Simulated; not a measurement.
Species: Au67+. Configuration: [Ne] 3s2. All-electron calculation, non-relativistic Kohn-Sham, PBEsol, spin-polarised, spherical densities, point nucleus; relativity is left out, which matters for an element this heavy. Program: a radial shooting solver on a logarithmic mesh with Libxc functionals.

Normalised radial functions P(r) = r R(r), r in bohr:

| r | 1s | 2p | 3s |
|---|---|---|---|
| 0.00169 | 2.0626 | 0.0277 | 0.3634 |
| 0.002097 | 2.4789 | 0.0420 | 0.4360 |
| 0.002603 | 2.9561 | 0.0634 | 0.5188 |
| 0.00323 | 3.4915 | 0.0953 | 0.6106 |
| 0.004009 | 4.0750 | 0.1424 | 0.7085 |
| 0.005016 | 4.7089 | 0.2142 | 0.8108 |
| 0.006225 | 5.3126 | 0.3146 | 0.9008 |
| 0.007726 | 5.8579 | 0.4570 | 0.9684 |
| 0.009589 | 6.2782 | 0.6545 | 0.9940 |
| 0.0119 | 6.4958 | 0.9212 | 0.9527 |
| 0.01477 | 6.4340 | 1.2692 | 0.8163 |
| 0.01833 | 6.0375 | 1.7030 | 0.5587 |
| 0.02275 | 5.2987 | 2.2120 | 0.1665 |
| 0.02824 | 4.2806 | 2.7601 | -0.3444 |
| 0.03533 | 3.0780 | 3.2955 | -0.9305 |
| 0.04384 | 1.9666 | 3.6740 | -1.4179 |
| 0.05441 | 1.0726 | 3.7981 | -1.6425 |
| 0.06753 | 0.4809 | 3.5779 | -1.4144 |
| 0.08382 | 0.1692 | 3.0057 | -0.6381 |
| 0.104 | 0.0441 | 2.1920 | 0.5683 |
| 0.1291 | 0.0079 | 1.3425 | 1.8235 |
| 0.1602 | 0.0009 | 0.6627 | 2.6123 |
| 0.1989 | 0.0001 | 0.2503 | 2.5960 |
| 0.2488 | 0.0000 | 0.0641 | 1.8568 |
| 0.3088 | 0.0000 | 0.0113 | 0.9645 |
| 0.3832 | 0.0000 | 0.0012 | 0.3448 |
| 0.4756 | 0.0000 | 0.0001 | 0.0790 |
| 0.5903 | 0.0000 | 0.0000 | 0.0105 |

1s: eigenvalue -78894 eV, 0 radial nodes, <r> = 0.0192 bohr, 90 % of the charge inside 0.0340 bohr. 2p: eigenvalue -17317.3 eV, 0 radial nodes, <r> = 0.0671 bohr, 90 % of the charge inside 0.108 bohr. 3s: eigenvalue -7469.8 eV, 2 radial nodes at r = 0.0245, 0.0945 bohr, <r> = 0.185 bohr, 90 % of the charge inside 0.267 bohr.

The calculation behind this took 0.07 s of wall time on one thread of Arm Neoverse V2. The host was shared with other jobs, which can slow a run.
